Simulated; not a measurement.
Isolated molecules relaxed with PBE0-D4/def2-TZVP; ΔE leaves out vibrations. CCSD(T)/CBS is the MP2 limit (def2-TZVPP, def2-QZVPP) plus CCSD(T) − MP2 in def2-TZVPP, frozen cores. DFT in def2-TZVPP. B3LYP here is the variant with VWN-RPA as its local correlation; programs differ in this. Elements past krypton have def2 core potentials. For Ga, I, Zr outer-core shells are correlated without core-valence functions, which leaves a few kJ/mol of doubt a bond. Scalar relativity is left out up to krypton. Each species was taken in one conformer, which may not be the lowest.

`[F][Zr]([F])([F])[I]` + `C[N](C)[Ga]([OH])[F]` → `C[N](C)[Zr]([F])([F])[I]` + `[OH][Ga]([F])[F]`  (redistribution)

| level | ΔE (kJ/mol) |
| --- | --- |
| B3LYP-D4 | 58.6 |
| r2SCAN | 59.7 |

**Question.** What does CCSD(T)/CBS give? (Estimate.)

**Answer.** Computed: +56.7 kJ/mol. The listed levels differ from it by 1.9, 3.0 kJ/mol.

Largest T1 diagnostic among the species: 0.016.

In def2-TZVPP, CCSD(T) changes the Hartree–Fock value by −10.7 kJ/mol (the triples alone add −2.7 kJ/mol) and MP2 changes it by −15.9 kJ/mol. The D4 term adds −3.1 kJ/mol with B3LYP and −2.2 kJ/mol with PBE0; it sums over pairs of atoms, weighted by their polarisabilities, and B3LYP, whose exchange is more repulsive, gets the larger term.

CCSD(T)/CBS has its own doubt, a few kJ/mol and more with outer-core shells, so smaller differences from it don't rank the levels.

Wall-clock times of runs on species here (5 to 13 atoms): PBE0-D4/def2-TZVPP single point (4 runs), 1.1 to 6.5 s each on 2 to 4 threads, plus one NVIDIA H100 GPU for 2 of the runs; PBE0-D4/def2-TZVP vibrational analysis (3 runs), 33 s to 3.8 min each on 2 to 4 threads, plus one NVIDIA H100 GPU for one of the runs. They ran on AMD EPYC 7R13 or Arm Neoverse V1. The hosts and some GPUs were shared with other jobs. The program was a development build.
